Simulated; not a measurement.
Start from `CC[N](C)[GaH][Cl]` and change one atom or group to get `CCNC`.

PBE0-D4/def2-TZVP geometries, multiplicity 1. Each molecule was computed in one conformer, which needn't be the lowest.

Scalar relativity is left out up to krypton.

| property | `CC[N](C)[GaH][Cl]` |
| --- | --- |
| HOMO energy (B3LYP/def2-TZVPP) / eV | -6.41 |
| LUMO energy (PBE/def2-TZVPP) / eV | -1.52 |
| size of the dipole moment (PBE/def2-TZVPP) / D | 2.61 |
| LUMO energy (PBE0/def2-TZVPP) / eV | -0.77 |
| HOMO energy (PBE/def2-TZVPP) / eV | -5.40 |
| LUMO energy (ωB97M-V/def2-TZVPP) / eV | 0.89 |

Question: What does the change do to each property? (Best estimate.)

Answer: the program gave:
```csv
property,`CCNC`,shift
HOMO energy (B3LYP/def2-TZVPP) / eV,-6.16,0.25
LUMO energy (PBE/def2-TZVPP) / eV,0.41,1.93
size of the dipole moment (PBE/def2-TZVPP) / D,0.82,-1.79
LUMO energy (PBE0/def2-TZVPP) / eV,1.23,2.00
HOMO energy (PBE/def2-TZVPP) / eV,-4.95,0.45
LUMO energy (ωB97M-V/def2-TZVPP) / eV,2.65,1.76
```

With PBE0 the HOMO rises by 0.23 eV and the LUMO rises by 2.00 eV, so the gap widens by about 1.77 eV. PBE moves the HOMO by 0.45 eV and ωB97M-V by 0.12 eV. Dipoles are sizes alone; their direction can turn.

B3LYP here is the variant with VWN-RPA as its local correlation; programs differ in this.

Positive LUMOs are unbound, so they and the gaps depend on the basis.

Wall-clock times of runs on species here (13 to 15 atoms): PBE0-D4/def2-TZVPP single point (2 runs), 2.3 to 11 s each on 2 to 4 threads, plus one NVIDIA H100 GPU for one of the runs; PBE0-D4/def2-TZVP vibrational analysis, 2 min on 4 threads. The processor was AMD EPYC 7R13 (where recorded). Some hosts and some GPUs were shared, and the program was a development build.
